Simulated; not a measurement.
Q: Coherent X-ray form factor from a spherical all-electron density. Calculated with a radial shooting solver on a logarithmic mesh with Libxc functionals: scalar-relativistic Kohn-Sham, SCAN, spin-polarised, spherical densities, finite nucleus; meta-GGA in the generalised Kohn-Sham scheme; Fermi nuclear charge, rms radius of each element as measured or else 0.836 A^(1/3) + 0.57 fm.

sin(theta)/lambda (1/angstrom),f0 (electrons)
0.05,61.908
0.1,61.632
0.15,61.178
0.2,60.550
0.25,59.759
0.3,58.815
0.4,56.521
0.5,53.785
0.6,50.734
0.8,44.190
1,37.758
1.25,30.716
1.5,25.181
2,18.243

The species is in the configuration that NIST lists as its ground one. Which atom or ion scatters so?

A: The americium ion Am33+, [Kr] 4d10 4f14 5s2. Extrapolating in s^2 from the first two rows gives f0(0) = 62.0, near the electron count 62; among species with that count, the fall with angle is slower the higher Z, and the table is that of Z = 95.

Timing: the calculation behind this took 0.22 s of wall time on one thread (processor not recorded).
